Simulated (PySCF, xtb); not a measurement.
CF₃, SMILES F[C-](F)F, charge -1.

Harmonic wavenumbers (cm⁻¹) from xtb with GFN2-xTB at its own minimum, in rising order: 396, 396, 536, 769, 770, 988.

**Question.** What does PBE-D3(BJ)/def2-SVPD in PySCF give at its own minimum? (The exact figures need the calculation; the answer reports its results.)

**Answer.** 420, 420, 576, 701, 701, 907. Paired by order, the mean absolute difference is 51 cm⁻¹ and the zero-point energies are 5.5 and 5.3 kcal/mol.
